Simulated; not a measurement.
The numbers below are computed, except where a source is named.
Species: Rn3+. Configuration: [Hg] 6p3.

Level of theory: scalar-relativistic Kohn-Sham, PBE, spin-unpolarised, spherical densities, finite nucleus; Fermi nuclear charge, rms radius 5.6915 fm (a radial shooting solver on a logarithmic mesh with Libxc functionals).

Energy parts (eV):
| part | energy |
|---|---|
| total | -640695.11 |
| kinetic | 734150.05 |
| electron-nucleus | -1604396.99 |
| Hartree | 240937.67 |
| exchange-correlation | -11385.85 |

Orbitals (lengths in bohr, moments of r in powers of bohr; r(90%) holds 90 % of the orbital's charge):
orbital  occ.  eigenvalue (eV)      <r^2>   <1/r>  r(90%)
1s          2        -98583.76  0.0003153   109.2  0.0277
2s          2        -17979.67   0.004753   25.70  0.0985
2p          6        -15257.64   0.004119   22.18  0.0947
3s          2        -4433.596    0.03048   9.515   0.239
3p          6        -3663.461    0.03196   8.506   0.248
3d         10        -2923.790    0.02651   7.949   0.233
4s          2        -1080.953     0.1435   4.123   0.510
4p          6        -828.6660     0.1654   3.680   0.552
4d         10        -550.9434     0.1832   3.318   0.592
4f         14        -248.2618     0.1962   2.951   0.639
5s          2        -232.8073     0.6610   1.791    1.09
5p          6        -159.1208     0.8503   1.544    1.24
5d         10         -77.3845      1.305   1.227    1.58
6s          2         -50.9154      3.514  0.7301    2.52
6p          3         -34.5850      5.221  0.5895    3.10

The highest occupied level is 6p at -34.585 eV. The density falls to 0.001 e/bohr^3 at r = 3.78 bohr.

Timing: the run behind this took 1.9 s of wall time on one thread (processor not recorded).
